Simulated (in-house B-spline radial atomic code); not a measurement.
Radial electron density of neutral californium, [Rn] 5f10 7s2. Level of theory: scalar-relativistic (X2C) M06-L, spin-polarised, spherical fractional occupations, Fermi nucleus of rms radius 5.84348 fm; calculated with a B-spline radial code for spherical atoms.

One-electron X2C: radii and densities carry no picture-change correction, so inner-shell <1/r> comes out high (for 1s by about 2 % at Z = 33, 5 % at 54, 10 % at 75, 30 % at 118) and <r> low.

Columns: r (bohr), 4πr²n(r) (electrons per bohr), bar.

```
0.000204    9.462 ##
0.000259    12.59 ###
0.000328    16.52 ####
0.000415    21.47 #####
0.000526    27.72 ######
0.000667    35.53 ########
0.000845    45.09 ##########
 0.00107    56.62 #############
 0.00136    70.45 ################
 0.00172    85.95 ###################
 0.00218    103.1 #######################
 0.00276    120.6 ###########################
  0.0035    137.2 ###############################
 0.00444    150.3 ##################################
 0.00563    157.3 ###################################
 0.00713    156.3 ###################################
 0.00903    147.5 #################################
  0.0114    134.8 ##############################
  0.0145    125.7 ############################
  0.0184    130.2 #############################
  0.0233      152 ##################################
  0.0295    181.5 #########################################
  0.0374    196.9 ############################################
  0.0474    183.5 #########################################
  0.0601    158.1 ###################################
  0.0762    158.5 ###################################
  0.0965      185 #########################################
   0.122    184.6 #########################################
   0.155    140.8 ###############################
   0.196    120.9 ###########################
   0.249    140.1 ###############################
   0.316    124.6 ############################
     0.4    73.63 ################
   0.507    49.57 ###########
   0.642     47.5 ###########
   0.814    36.63 ########
    1.03     23.4 #####
    1.31    15.21 ###
    1.66    9.025 ##
     2.1    4.294 #
    2.66    1.835 
    3.37   0.9621 
    4.27   0.5643 
    5.42   0.2914 
    6.86  0.06627 
     8.7 0.009517 
      11 0.0009858 
      14 5.528e-05
```

On this grid the curve has 4 maxima, near 0.00563, 0.0374, 0.0965, 0.249 bohr.

The 5f up radial function P(r) = rR(r), positive near the nucleus:

```json
{"r (bohr)": "0.0184", "P": "0.001764"}
{"r (bohr)": "0.0295", "P": "0.008459"}
{"r (bohr)": "0.0474", "P": "0.03604"}
{"r (bohr)": "0.0762", "P": "0.1262"}
{"r (bohr)": "0.122", "P": "0.3231"}
{"r (bohr)": "0.196", "P": "0.5153"}
{"r (bohr)": "0.316", "P": "0.2863"}
{"r (bohr)": "0.507", "P": "-0.4801"}
{"r (bohr)": "0.814", "P": "-0.9944"}
{"r (bohr)": "1.31", "P": "-0.7748"}
{"r (bohr)": "2.1", "P": "-0.3549"}
{"r (bohr)": "3.37", "P": "-0.1109"}
{"r (bohr)": "5.42", "P": "-0.02469"}
{"r (bohr)": "8.7", "P": "-0.002104"}
```

Time and hardware: the run behind this took 0.95 s of wall time on one thread (processor not recorded).
